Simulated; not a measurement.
**Abstraction of F: NOF + C2HF2Si → NO + C2HF3Si**

Species: NOF (nitrosyl fluoride) `O=NF`, singlet; C2HF2Si `C#C[Si](F)F`, doublet; NO (nitric oxide), doublet; C2HF3Si `C#C[Si](F)(F)F`, singlet. A radical takes F: the energy is the difference in strength between the N–F bond broken and the Si–F bond made.

Shapes, held fixed at every level: PBE0-D4/def2-TZVP. Programs: an electronic-structure code. The zero-point and thermal change to 298 K, harmonic and unscaled (PBE0-D4/def2-TZVP), is +3.1 kJ/mol.

(1) Estimate ΔH(298 K) of this reaction.

## Answers

(1) The highest level, CCSD(T)/CBS estimate, gives ΔH(298 K) = -439.8 kJ/mol; the levels span -510.3 to -424.5. The column of differences is taken from that level and isn't an error. No measured value is set beside it here. Open shells run unrestricted. The CBS estimate extrapolates MP2 from def2-TZVPP and def2-QZVPP and adds CCSD(T) − MP2 in the triple-zeta set, cores frozen. Core time is wall time times threads, on shared x86 and Arm servers, and rough.

```json
{"level": "HF/def2-SVP", "kind": "Hartree–Fock", "ΔH(298 K) (kJ/mol)": "-510.3", "less CCSD(T)/CBS estimate": "-70.5", "core time (sum over the molecules)": "–"}
{"level": "BHLYP-D4/def2-TZVPP", "kind": "global hybrid", "ΔH(298 K) (kJ/mol)": "-468.9", "less CCSD(T)/CBS estimate": "-29.1", "core time (sum over the molecules)": "23 s"}
{"level": "wB97M-V/def2-TZVPP", "kind": "range-separated hybrid", "ΔH(298 K) (kJ/mol)": "-432.9", "less CCSD(T)/CBS estimate": "+6.9", "core time (sum over the molecules)": "76 s"}
{"level": "B2PLYP/def2-TZVPP", "kind": "double hybrid", "ΔH(298 K) (kJ/mol)": "-424.5", "less CCSD(T)/CBS estimate": "+15.3", "core time (sum over the molecules)": "37 s"}
{"level": "CCSD(T)/def2-SVP", "kind": "coupled cluster or CI", "ΔH(298 K) (kJ/mol)": "-431.6", "less CCSD(T)/CBS estimate": "+8.2", "core time (sum over the molecules)": "42 s"}
{"level": "CCSD/def2-TZVPP", "kind": "coupled cluster or CI", "ΔH(298 K) (kJ/mol)": "-459.6", "less CCSD(T)/CBS estimate": "-19.8", "core time (sum over the molecules)": "–"}
{"level": "CCSD(T)/CBS estimate", "kind": "coupled cluster or CI", "ΔH(298 K) (kJ/mol)": "-439.8", "less CCSD(T)/CBS estimate": "0.0", "core time (sum over the molecules)": "19 min"}
```

Run times: 24 of the runs behind this (inputs of 2 to 7 atoms) needed 0.45 s to 2.4 min of wall time each (median 3.7 s), on 2 to 4 threads of AMD EPYC 7R13 or Arm Neoverse V1. For example: BHLYP-D4/def2-TZVPP single point (4 runs), 0.45 to 3 s each; CCSD(T)/def2-SVP single point (4 runs), 0.61 to 5.5 s each; wB97M-V/def2-TZVPP single point (4 runs), 1.1 to 9.5 s each; PBE0-D4/def2-TZVP vibrational analysis (4 runs), 3.5 to 88 s each; CCSD(T)/def2-TZVPP single point (4 runs), 1.7 s to 2.4 min each. Launch command of the longest: `dft run in.yaml --threads 4 --pin off --events-out ev --progress --plain --max-ram 10444MiB`. This isn't a like-for-like benchmark. The hosts were shared, and the program was a development build.
